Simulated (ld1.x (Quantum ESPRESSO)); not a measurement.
**curium (Cm): PAW pseudisation with PBEsol, scalar-relativistic reference atom.**

```
Element                 : curium (Cm)
Generator               : ld1.x (Quantum ESPRESSO) 7.5
Type                    : PAW
Functional              : PBEsol
Relativity              : scalar-relativistic
Frozen core             : [Xe] 4f14 5d10
Valence charge          : 18
Reference configuration : 5f7 6s2 6p6 6d1.5 7s1.5 7p0
Partial waves           : 6s (bound): rcut 1.70, rcutus 1.75 bohr; 7s (bound): rcut 1.70, rcutus 1.75 bohr; 6p (bound): rcut 2.80, rcutus 2.95 bohr; 7p (bound, empty): rcut 2.80, rcutus 2.95 bohr; 6d (bound): rcut 3.45, rcutus 4.25 bohr; 6d channel at 1.2 Ry: rcut 3.45, rcutus 4.25 bohr; 5f (bound): rcut 0.70, rcutus 0.90 bohr; 5f channel at 0.4 Ry: rcut 0.70, rcutus 0.90 bohr
Local potential         : all-electron potential smoothed inside 3.95 bohr (lloc = -1)
Core correction         : Bessel-smoothed model core inside 0.60 bohr
Augmentation charge     : BESSEL, radius 0.75 bohr
```

Problem. Does the generator finish with these settings?

Solution. Yes, a potential is produced and its reference levels are reproduced.

Problem. Estimate the cutoffs (Ry, on a coarse ladder) from which the occupation-weighted sum of valence levels, in a spherical-Bessel basis at the reference potential, stays within 10 and 1 mRy of its value at 400 Ry.

Solution. 180 Ry and 300 Ry.

Problem. What does a ghost test show?

Solution. No extra level below or beside the all-electron valence levels (s, p, d, f tested).

Problem. Is the overlap operator S = 1 + Σ q|β⟩⟨β| positive definite (Bessel basis up to 400 Ry)?

Solution. Yes: its lowest eigenvalue is 0.08 (p channel).

Problem. Which valence shell sets the plane-wave cutoff?

Solution. 5f: its level needs 200 Ry to come within 1 mRy, against 18 Ry for 6s.

Test run stopped at test 1 of 7 (negative rho).

The run behind this needed 2.1 s on one thread (processor not recorded).
